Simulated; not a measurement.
Ideal-gas functions of C2HF5 (`FC(F)C(F)(F)F`) at 500 K and 1 bar, from a frequency run at PBE0-D4/def2-TZVP.

Molar mass 120.02 g/mol, point group Cs (symmetry number 1), electronic degeneracy 1, moments of inertia 136.414, 208.745, 251.69 u Å². Harmonic wavenumbers (cm⁻¹, unscaled): 74, 210, 243, 364, 417, 525, 585, 588, 733, 879, 1167, 1173, 1216, 1242, 1324, 1376, 1451, 3099.

Use S(trans) = R[1.5 ln M + 2.5 ln T − 1.1517]; rotational temperatures θ = 24.2544 K / I; S(rot) = R[ln(√π/σ · √(T³/θAθBθC)) + 1.5]; for each mode x = 1.438777 ν̃/T, S = R[x/(eˣ − 1) − ln(1 − e⁻ˣ)] and H = RT x/(eˣ − 1); 1 cm⁻¹ = 0.0119627 kJ/mol; R = 8.31446 J/(mol·K).

Q: By hand: the entropy, in J/(mol·K).

A: Translation 179.3. Rotation: θ = 0.1778, 0.1162, 0.0964 K, giving 120.6. Vibration, mode by mode: 21.19, 12.63, 11.46, 8.30, 7.28, 5.63, 4.90, 4.87, 3.50, 2.51, 1.30, 1.28, 1.16, 1.09, 0.90, 0.80, 0.67, 0.01, in all 89.5. Electronic 0.0. Sum 389.4 J/(mol·K).

Q: By hand: H − E and G − E in kJ/mol, counted from the electronic energy.

A: Zero-point energy ½ × 16666 × 0.0119627 = 99.7; thermal vibration 24.1; translation, rotation and pV give 4 RT = 16.6. H − E = 140.4 kJ/mol, and G − E = 140.4 − 500 × 389.4/1000 = -54.3 kJ/mol.

Vibration gives 23 % of the entropy, 21.2 J/(mol·K) of it from the mode under 150 cm⁻¹: soft modes count most, and the harmonic formula is weakest for them.

Wall-clock times of runs on this molecule (8 atoms): PBE0-D4/def2-TZVP relaxation, 20 s; PBE0-D4/def2-TZVP vibrational analysis, 2 min. They ran on 4 threads of Arm Neoverse V1. The hosts were shared with other jobs. The program was a development build.
